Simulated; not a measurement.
The helium ion He+, configuration 1s0.75 2p0.25 (fractional occupations, a model configuration).

Method: scalar-relativistic Kohn-Sham, PBE, spin-polarised, spherical densities, finite nucleus; open shells are filled with parallel spins first; Gaussian nuclear charge, rms radius 1.6755 fm; computed with a radial shooting solver on a logarithmic mesh with Libxc functionals.

Energy parts (hartree):
total: -1.64912
kinetic: 1.64517
electron-nucleus: -3.26543
Hartree: 0.44223
exchange-correlation: -0.47108

Orbitals (lengths in bohr, moments of r in powers of bohr; <r^-3> diverges for s and p1/2):
orbital  occ.  eigenvalue (hartree)  <r^-3>
1s up    0.75              -1.69156       -
2s up       0              -0.29444       -
2p up    0.25              -0.26193  0.2063

The highest occupied level is 2p up at -7.127 eV. The configuration is held as typed, so some empty levels lie below it. Spin moment in Bohr magnetons: 1. The density falls to 0.001 e/bohr^3 at r = 2.56 bohr. The spin density at the nucleus is 2.047 e/bohr^3 (1s 2.047).

Timing: the calculation behind this took 0.04 s on one thread of Arm Neoverse V2. The host was shared with other jobs.
